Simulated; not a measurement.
Born–Oppenheimer molecular dynamics of C3H11NOSi (17 atoms, charge 0, multiplicity 1). It goes on from the last frame of an earlier run, with new velocities.

The calculation used UKS LDA/STO-3G.

```
ensemble                      : NVE (velocity Verlet)
time step                     : 0.5 fs
steps asked                   : 150
starting velocities drawn for : 2000 K
seed                          : 670964
```

First frame:

```xyz
17
Properties=species:S:1:pos:R:3
C 2.159 0.763 1.009
N 0.663 0.611 0.965
C 0.366 -0.714 0.301
O 1.152 -1.027 -0.877
Si -1.480 -0.793 -0.178
C -2.124 0.699 -1.113
H 2.740 0.708 0.041
H 2.413 1.739 1.504
H 2.618 -0.048 1.610
H 0.417 1.275 0.169
H 0.542 -1.452 1.125
H 2.100 -0.866 -0.491
H -2.019 -0.628 1.114
H -1.791 -2.057 -0.711
H -3.192 0.572 -1.288
H -1.741 0.728 -2.167
H -1.951 1.688 -0.660
```

Question: What does the run give?

Answer: All steps were run.

| Item | Value |
| --- | --- |
| steps done | 150 |
| time covered | 75 fs |
| mean temperature over the second half | 1108 K |
| spread of the potential energy over the second half | 23.2 meV per atom |
| mean potential energy of the second half above the start | 102.6 meV per atom |

The conserved energy stayed within 1.7 meV per atom of its start (net change 1.2 meV per atom), so the integration is sound. The temperature averaged 0.55 of the 2000 K drawn at the start: a run that starts near a minimum puts about half its kinetic energy into the potential. A run of 0.075 ps of so small a system gives no equilibrium averages. Limits of this set-up: minimal basis.

Question: What happens to the structure?

Answer: The same pairs are bonded in the first frame and the last. Pairs count as bonded within 1.25 times the sum of covalent radii (0.12 Å more for H–H). Another seed would give other details.

Question: How do temperature and energy run in time?

Answer: 
```
time (fs)  T (K)  potential energy less start (eV)  conserved less start (meV/atom)
      0.0   2000                             0.000                             0.00
      3.5   1059                             1.845                             1.18
      7.0    656                             2.627                             1.26
     10.5   1327                             1.312                             0.43
     14.0   1307                             1.358                             0.90
     17.5   1055                             1.852                             1.18
     21.0   1109                             1.742                             0.77
     24.5    949                             2.056                             1.06
     28.0   1110                             1.746                             1.21
     31.5   1261                             1.448                             0.84
     35.0   1017                             1.924                             0.99
     38.5    944                             2.065                             1.04
     42.0   1150                             1.661                             0.82
     45.5   1334                             1.307                             0.94
     49.0   1331                             1.308                             0.68
     52.5   1027                             1.895                             0.50
     56.0    759                             2.426                             1.15
     59.5   1239                             1.486                             0.62
     63.0   1371                             1.229                             0.53
     66.5   1159                             1.648                             1.05
     70.0    922                             2.105                             0.87
     73.5   1025                             1.900                             0.55
```

Time of the run: 9 min on 1 thread of Arm Neoverse V1, with other jobs on the host, peak memory 0.12 GiB.
